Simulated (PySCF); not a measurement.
Atom-mapped SMILES (the numbers label the heavy atoms): `[CH3:1][N:2]([CH3:3])[c:4]1[cH:5][cH:6][cH:7][n:8][cH:9]1` (H(Xn): hydrogen on atom n).

PySCF 2.14.0 with density-fitted response routines calculation with coordinates at the GFN2-xTB level and shieldings: GIAO PBE0/pcSseg-1; a single conformation, no solvent, non-relativistic, fast rotation and ring inversion assumed for equivalent nuclei.

Task: Predict the 2D correlation tables (HSQC, COSY, HMBC).

Result: 

HSQC (one-bond C–H):
```tsv
δH	δC
8.34 (H(C7))	142.9 (C7)
8.24 (H(C9))	137.6 (C9)
7.27 (H(C6))	128.3 (C6)
6.81 (H(C5))	120.0 (C5)
3.10 (H(C1)/H(C3))	42.2 (C1/C3)
```

COSY cross peaks (H two or three bonds apart, from the bond graph; peaks can be absent where the dihedral angle is near 90°):
```tsv
δH	δH
8.34 (H(C7))	7.27 (H(C6))
7.27 (H(C6))	6.81 (H(C5))
```

HMBC (two and three bonds, from the bond graph):
```tsv
δH	δC
8.34 (H(C7))	137.6 (C9), 128.3 (C6), 120.0 (C5)
8.24 (H(C9))	147.0 (C4), 142.9 (C7), 120.0 (C5)
7.27 (H(C6))	147.0 (C4), 142.9 (C7), 120.0 (C5)
6.81 (H(C5))	147.0 (C4), 142.9 (C7), 137.6 (C9), 128.3 (C6)
3.10 (H(C1)/H(C3))	147.0 (C4), 42.2 (C1/C3)
```

Chemical shifts δ = σref − σ; $^{1}$H and $^{13}$C against TMS, all at this level.

Short H···H contacts in this conformer between protons four or more bonds apart (candidates for NOE cross peaks, intensity ∝ r⁻⁶): H(C1)···H(C5) 2.20 Å, H(C3)···H(C9) 2.25 Å.

Shifts are as computed. Against solution values, carbons near 30 ppm lie about +3 ppm off and those near 130 ppm about +5 ppm. Of 1211 compounds with measured shifts, 218 miss one by over three times the rms of a fit or turn the order of signals round; such compounds aren't used in these exercises.

Time and hardware: the PBE0/pcSseg-1 NMR shielding run behind this (19 atoms in its input) took 28 s of wall time on one thread (processor not recorded).
